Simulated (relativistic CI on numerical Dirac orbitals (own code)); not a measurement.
**Electric-dipole transitions in Cn⁹⁸⁺**

These numbers are calculated, not measured: Dirac-Coulomb-Breit CI, orbitals from a KLI potential per configuration, a model potential for QED, unscaled Slater integrals (own radial code, finite nucleus).

Configurations in the expansion (outside the closed core [Ne]): 3s2 3p2, 3s2 3p 3d, 3s 3p3, 3s2 3d2, 3p4, 3s 3p2 3d, 3p2 3d2, 3s 3p 3d2, 3p3 3d, 3s2 3d 4s, 3s2 3p 4s, 3s2 3d 4p, 3s2 3p 4p, 3s 3p 3d 4s, 3s2 3p 4d, 3p3 4s, 3s2 3p 4f, 3s 3p 3d 4p, 3s 3p2 4s, 3p3 4p, 3p2 3d 4s, 3s 3p2 4p, 3s2 4s2, 3p2 3d 4p, 3s 3p2 4d, 3s2 3p 5s, 3s2 4s 4p, 3s 3p2 4f, 3s2 3p 5p, 3s2 3p 5d, 3s2 4p2, 3s2 3p 5f, 3s2 3p 5g, 3s 3p 4s2, 3s 3p 4s 4p, 3s2 3p 6s. Levels of other configurations are missing.

```csv
λ vac (nm),Lower,Upper,A (s⁻¹),E lower (Ry),E upper (Ry)
0.16054,3s2 3p2 3P_1 [2],3s2 3p 4d 3P°_2 [221],5.64e+14,219.439,787.048
0.16068,3s 3p3 3P°_2 [4],3s 3p2 4d 3D_3 [259],6.52e+14,243.741,810.864
0.16093,3s2 3p2 1D_2 [3],3s2 3p 4d 3F°_3 [219],6.84e+14,220.374,786.614
0.16668,3s2 3p 3d 3F°_2 [6],3s2 3p 4f 3G_3 [235],1.40e+15,246.637,793.358
0.16692,3s 3p2 3d 3D_1 [8],3s 3p2 4f 3F°_2 [272],1.31e+15,271.687,817.625
0.16715,3s 3p2 3d 3D_2 [9],3s 3p2 4f 3F°_3 [274],1.44e+15,272.721,817.903
0.17808,3s2 3p 3d 3P°_2 [10],3s2 3p 4f 3D_3 [238],1.34e+15,289.273,800.998
0.17812,3s2 3p 3d 3F°_3 [11],3s2 3p 4f 3G_4 [239],1.43e+15,289.649,801.256
0.17818,3s 3p2 3d 3D_3 [12],3s 3p2 4f 3F°_4 [284],1.44e+15,313.724,825.150
0.17864,3s 3p2 3d 3D_2 [13],3s 3p2 4f 3F°_3 [285],1.39e+15,315.725,825.845
0.20774,3s2 3p2 1D_2 [3],3s2 3p 4s 3P°_1 [121],4.01e+14,220.374,659.024
0.35450,3s2 3p 3d 3F°_2 [6],3s2 3d2 3F_2 [42],1.28e+14,246.637,503.697
0.35749,3s 3p3 3P°_2 [4],3s2 3d2 3F_2 [39],1.03e+14,243.741,498.647
0.35873,3s2 3p 3d 3P°_2 [10],3s2 3d2 3P_1 [77],2.78e+14,289.273,543.298
0.35887,3s 3p2 3d 3D_1 [8],3s 3p 3d2 3D°_1 [56],2.49e+14,271.687,525.612
0.35908,3s2 3p2 3P_0 [1],3s2 3p 3d 3D°_1 [7],3.38e+14,0.000,253.778
0.35913,3s2 3p2 3P_1 [2],3s 3p3 1D°_2 [25],9.20e+13,219.439,473.182
0.35917,3s 3p2 3d 3D_2 [13],3s 3p 3d2 3D°_1 [99],3.03e+14,315.725,569.442
0.35944,3s2 3p2 3P_1 [2],3s2 3p 3d 3P°_1 [24],2.94e+14,219.439,472.966
0.35953,3s 3p2 3d 3D_2 [9],3s 3p 3d2 3D°_2 [57],2.90e+14,272.721,526.179
0.35957,3s2 3p 3d 3P°_2 [10],3s2 3d2 3P_2 [76],2.21e+14,289.273,542.703
0.35988,3s2 3p 3d 3D°_1 [7],3s2 3d2 3P_0 [43],5.61e+14,253.778,506.989
0.36019,3s 3p3 1P°_1 [5],3s 3p2 3d 3D_1 [40],3.26e+14,246.317,499.316
0.36046,3s2 3p2 1D_2 [3],3s 3p3 1D°_2 [25],2.81e+14,220.374,473.182
0.36054,3s2 3p 3d 3F°_3 [11],3s2 3d2 1G_4 [75],2.45e+14,289.649,542.397
0.36066,3s 3p2 3d 3G_4 [30],3s 3p 3d2 3F°_4 [153],1.88e+14,491.250,743.915
0.36088,3s 3p2 3d 3D_3 [12],3s 3p 3d2 3F°_4 [96],2.55e+14,313.724,566.234
0.36106,3s 3p3 3P°_2 [4],3s 3p2 3d 3D_2 [38],1.79e+14,243.741,496.128
0.36146,3s 3p2 3d 3D_2 [13],3s 3p 3d2 3G°_3 [98],1.95e+14,315.725,567.830
0.36156,3s 3p2 3d 3D_2 [13],3s 3p 3d2 3D°_2 [97],2.14e+14,315.725,567.763
0.36165,3s2 3p 3d 3F°_3 [11],3s2 3d2 3F_3 [74],1.95e+14,289.649,541.623
0.36211,3s 3p2 3d 3D_3 [12],3s 3p 3d2 3F°_3 [95],1.84e+14,313.724,565.377
0.36243,3s 3p3 3P°_2 [4],3s 3p2 3d 3F_3 [36],6.13e+13,243.741,495.173
0.36325,3s2 3p2 1D_2 [3],3s2 3p 3d 3F°_3 [22],1.44e+14,220.374,471.238
0.36385,3s 3p3 3P°_2 [4],3s 3p2 3d 1F_3 [34],9.11e+13,243.741,494.189
0.36463,3s2 3p 3d 3D°_1 [7],3s2 3d2 3F_2 [42],3.81e+14,253.778,503.697
0.36600,3s2 3p 3d 3F°_3 [11],3s 3p2 3d 3D_2 [73],1.38e+14,289.649,538.629
0.36647,3s2 3p2 1D_2 [3],3s 3p3 3P°_1 [21],1.75e+14,220.374,469.035
0.36656,3s 3p3 1D°_2 [25],3s 3p2 3d 3F_2 [141],3.12e+14,473.182,721.784
0.36665,3s2 3p 3d 3F°_2 [6],3s 3p2 3d 3F_3 [36],1.07e+14,246.637,495.173
0.36682,3s 3p2 3d 3D_2 [9],3p3 3d 3F°_3 [53],1.76e+14,272.721,521.143
0.36723,3s2 3p 3d 3F°_3 [22],3s 3p2 3d 3F_3 [137],2.25e+14,471.238,719.387
0.36811,3s2 3p 3d 3F°_2 [6],3s 3p2 3d 1F_3 [34],7.89e+13,246.637,494.189
0.37086,3s2 3d2 3F_2 [42],3s 3p 3d2 3G°_3 [160],3.98e+14,503.697,749.415
0.37099,3s2 3d2 1G_4 [75],3s 3p 3d2 1H°_5 [224],2.91e+14,542.397,788.026
```

Terms are leading LS components. Brackets give the number of a level in order of energy, since labels repeat. The list gives strong lines, with weight on those to low levels, without lines whose two gauges differ by over a factor of 2.5, among the lowest 400 of 1096 levels, so that lines to higher ones, which can be the strongest, are missing. Levels whose partners in the same complex of configurations lie outside the list can be far off, and so can their lines. Rates are taken at the computed energies, electric ones in the length gauge.

At this charge energies of transitions that change n are usually good to better than 1 %, and those within a shell (Δn = 0) to a few per cent.

LS names give the leading component of a level, which can be under half, so a name can repeat, a term be missing and a line seem to break the LS rules.

The calculation behind this took 2.8 s of wall time on one thread (processor not recorded).
